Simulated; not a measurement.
Reactions of `FC1=C(F)C(F)(F)C1`.

Isolated molecules relaxed with PBE0-D4/def2-TZVP; ΔE leaves out vibrations. CCSD(T)/CBS adds triple-zeta CCSD(T) − MP2 to the extrapolated MP2 energy (def2 sets, frozen cores). This one scheme is used for every species, atoms too. For atomizations the MP2-based limit and the directly extrapolated one differ by several kJ/mol either way, and by 10 to 25 for some Ge, Se and Sn compounds, so smaller differences from it don't rank the levels. Double bonds are as drawn, so ΔE can hold a change between cis and trans. No spin–orbit coupling; open shells (•) take unrestricted orbitals. Spin–orbit coupling would lower the free atoms: a little for C, F. Each species was taken in one conformer, which may not be the lowest.

```csv
reaction,CCSD/CBS(def2) (kJ/mol),CCSD(T)/CBS(def2) (kJ/mol)
`FC1=C(F)C(F)(F)C1` → `FC1=C(F)[C@@H](F)[C@@H]1F`,27,27
`FC1=C(F)C(F)(F)C1` → `FC1(F)C=CC1(F)F`,-38,-37
`FC1=C(F)C(F)(F)C1` + H₂ → `FC1=CCC1(F)F` + H–F,-114,-111
`FC1=C(F)C(F)(F)C1` → `F/C=C/C(F)=C(F)F`,11,9
`FC1=C(F)C(F)(F)C1` → `F/C=C(F)/C(F)=C/F`,33,32
`FC1=C(F)C(F)(F)C1` + H₂ → `FC1=C(F)C(F)C1` + H–F,-79,-76
`FC1=C(F)C(F)(F)C1` → `F/C=C(/F)C=C(F)F`,3,1
`FC1=C(F)C(F)(F)C1` → `FC1=CC(F)(F)C1F`,-11,-11
`FC1=C(F)C(F)(F)C1` → 4 C• + 4 F• + 2 H•,4250,4352
`FC1=C(F)C(F)(F)C1` + H₂ → `FC1=CC(F)(F)C1` + H–F,-127,-124
```

Largest T1 diagnostic: 0.013, for `F/C=C(/F)C=C(F)F`.

Wall times of runs on species here (2 to 10 atoms): PBE0-D4/def2-TZVP relaxation (12 runs), 0.15 to 54 s each; PBE0-D4/def2-TZVP vibrational analysis (12 runs), 0.15 s to 4.6 min each. They ran on 2 to 8 threads of various AMD EPYC and Arm Neoverse processors (where recorded). Some hosts were shared with other jobs. The program was a development build.
